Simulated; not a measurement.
Rg0.7+, configuration [Rn] 5f(5/2: 6, 7/2: 7.3) 6d10 7s1 (fractional occupations, a model configuration). Calculated with a radial shooting solver on a logarithmic mesh with Libxc functionals: Dirac Kohn-Sham, PBE, spin-unpolarised, spherical densities, point nucleus.

Spin-orbit splittings of the eigenvalues, e(l+1/2) - e(l-1/2), with zeta = 2 splitting/(2l+1) and mean radii in bohr:

| shell | occ. | splitting (eV) | zeta (eV) | <r> j=l-1/2 | <r> j=l+1/2 |
|---|---|---|---|---|---|
| 2p | 6 | 10360 | 6904 | 0.03180 | 0.04509 |
| 3p | 6 | 2500 | 1667 | 0.1002 | 0.1239 |
| 3d | 10 | 429.2 | 171.7 | 0.1056 | 0.1121 |
| 4p | 6 | 709.3 | 472.9 | 0.2282 | 0.2716 |
| 4d | 10 | 114.9 | 45.95 | 0.2631 | 0.2746 |
| 4f | 14 | 33.66 | 9.616 | 0.2540 | 0.2593 |
| 5p | 6 | 201.5 | 134.3 | 0.4693 | 0.5547 |
| 5d | 10 | 28.56 | 11.43 | 0.5877 | 0.6133 |
| 5f | 13.3 | 5.918 | 1.691 | 0.7175 | 0.7346 |
| 6p | 6 | 41.26 | 27.50 | 1.014 | 1.252 |
| 6d | 10 | 3.045 | 1.218 | 1.678 | 1.819 |

Timing: the run behind this needed 0.22 s (wall time) on one thread (processor not recorded).
